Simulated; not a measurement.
Isolated molecules relaxed with PBE0-D4/def2-TZVP; ΔE leaves out vibrations. CBS: MP2 limit from def2 TZ/QZ plus the TZ coupled-cluster correction, frozen cores. This one scheme is used for every species. DFT in def2-TZVPP. def2 core potentials past Kr. For Ta outer-core shells are correlated without core-valence functions, which leaves a few kJ/mol of doubt a bond. Each species was taken in one conformer, which may not be the lowest.

Reaction (formal exchange of groups at a Ta–O bond): `C[O][Ta](=[O])([OH])[OH]` + CH₄ → `[CH3][Ta](=[O])([OH])[OH]` + CH₃OH

Is it downhill or uphill in electronic energy at CCSD(T)/CBS, and by how much? (Best estimate.)

The program gave: Uphill: ΔE = +145.2 kJ/mol.

What do these levels give: revPBE-D4, CAM-B3LYP, LC-ωPBE, CCSD(T)/def2-SVP, MP2/def2-QZVPP, MP2/CBS(def2)? (Estimate.)

The calculation gave: revPBE-D4 146.3, CAM-B3LYP 155.6, LC-ωPBE 149.3, CCSD(T)/def2-SVP 162.7, MP2/def2-QZVPP 150.0, MP2/CBS(def2) 149.0 kJ/mol.

Largest T1 diagnostic among the species: 0.020.

Leaving LDA and LC-ωPBE aside and taking each functional with its dispersion term where it has one, the values, not all of them listed here, spread over 12.6 kJ/mol, from HSE06-D4 to CAM-B3LYP-D4. At CCSD(T), def2-SVP lies +17.5 kJ/mol from the extrapolated value and def2-TZVPP +2.6 kJ/mol.

Wall-clock times of runs on species here (5 to 11 atoms): revPBE-D4/def2-TZVPP single point (4 runs), 0.25 to 3 s each; CCSD(T)/def2-TZVPP single point (4 runs), 0.55 s to 13 min each. They ran on 2 to 4 threads of Arm Neoverse V1 or Arm Neoverse V2 (where recorded). Some hosts were shared with other jobs. The program was a development build.
